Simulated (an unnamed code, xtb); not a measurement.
**FH2InSSi2: which of two structures lies lower**

Structure a is a singlet given by its coordinates and structure b is a singlet given by its coordinates. Both are isolated molecules in the gas phase, relaxed with B3LYP-D3(BJ)/def2-SVP.

a (Å):

```xyz
7

F    -2.8537    3.6171   -1.1238
In   -2.3913   -0.1124   -2.3548
S    -3.3525    0.7776    0.1771
Si   -2.4582    2.7361    0.2006
Si   -0.8992    1.0903   -0.0975
H    -2.8643    3.5483    1.3746
H    -0.4329    0.7328    1.2973
```

Close contacts (Å): F1–Si4 1.64, In2–S3 2.85, In2–Si5 2.96, S3–Si4 2.15, S3–Si5 2.49, Si4–Si5 2.29, Si4–H6 1.48, Si5–H7 1.51.

b (Å):

```xyz
7

F    -1.5362    3.2954    1.1742
In   -3.8915    3.4784    0.4927
S    -3.1677    0.8143    0.8154
Si   -0.9905    1.6252    1.3636
Si   -1.7226    1.1008   -0.8456
H    -1.6843   -0.1289   -1.6869
H    -2.2433    2.2492   -1.6753
```

Close contacts (Å): F1–In2 2.46, F1–Si4 1.77, In2–S3 2.78, S3–Si4 2.39, S3–Si5 2.22, Si4–Si5 2.39, Si5–H6 1.49, Si5–H7 1.51.

Problem. Estimate E(b) − E(a) at the level CCSD(T)/def2-SVP + ΔMP2/def2-TZVPP.

Solution. Calculated at CCSD(T)/def2-SVP + ΔMP2/def2-TZVPP: E(b) − E(a) = +6.0 kcal/mol, so structure a lies lower.

The same difference at several levels:

```json
{"level": "B3LYP-D3(BJ)/def2-SVP", "geometry": "B3LYP-D3(BJ)/def2-SVP", "E(b) − E(a) (kcal/mol)": "+0.6", "departure from the last row (kcal/mol)": "−5.4", "job, with rough time for the two": "optimisation, 61 s"}
{"level": "HF/def2-SVP", "geometry": "B3LYP-D3(BJ)/def2-SVP", "E(b) − E(a) (kcal/mol)": "+2.9", "departure from the last row (kcal/mol)": "−3.1", "job, with rough time for the two": "part of the CCSD(T) run"}
{"level": "MP2/def2-SVP", "geometry": "B3LYP-D3(BJ)/def2-SVP", "E(b) − E(a) (kcal/mol)": "+3.2", "departure from the last row (kcal/mol)": "−2.8", "job, with rough time for the two": "part of the CCSD(T) run"}
{"level": "CCSD(T)/def2-SVP", "geometry": "B3LYP-D3(BJ)/def2-SVP", "E(b) − E(a) (kcal/mol)": "+1.7", "departure from the last row (kcal/mol)": "−4.3", "job, with rough time for the two": "single point"}
{"level": "CCSD(T)/def2-SVP + ΔMP2/def2-TZVPP", "geometry": "B3LYP-D3(BJ)/def2-SVP", "E(b) − E(a) (kcal/mol)": "+6.0", "departure from the last row (kcal/mol)": "", "job, with rough time for the two": "single point, 22 s"}
```

The levels shown agree on the order. The largest departure from CCSD(T)/def2-SVP + ΔMP2/def2-TZVPP is that of B3LYP-D3(BJ)/def2-SVP, 5.4 kcal/mol. Levels run at GFN2-xTB geometries aren't shown. The last row adds to CCSD(T) the change of the MP2 difference between the two basis sets, here +4.3 kcal/mol, a large step that makes the value less sure.

With harmonic frequencies from B3LYP-D3(BJ)/def2-SVP (ideal gas, rigid rotor, one conformer each, 298.15 K, 1 atm): on the last row, ΔE + ΔZPE = +5.7 kcal/mol. A mode under 50 cm⁻¹ makes harmonic enthalpies and free energies unreliable, so none is given.

The correlated steps freeze 20 core orbitals; the filled d shell of In is correlated, in a basis made for valence electrons. Atoms past krypton carry core potentials in the def2 sets and no spin–orbit term is included. Programs: unnamed code; the last row on 2 threads of Intel(R) Xeon(R) 6975P-C (Granite Rapids) on a shared host.

Cost: 14 timed runs behind this (inputs of 7 atoms) took 0.33 to 58 s of wall time each (median 5.1 s), on 2 threads of Intel Xeon 6975P-C (Granite Rapids). The machines were shared with other jobs. The unnamed code was a development build.
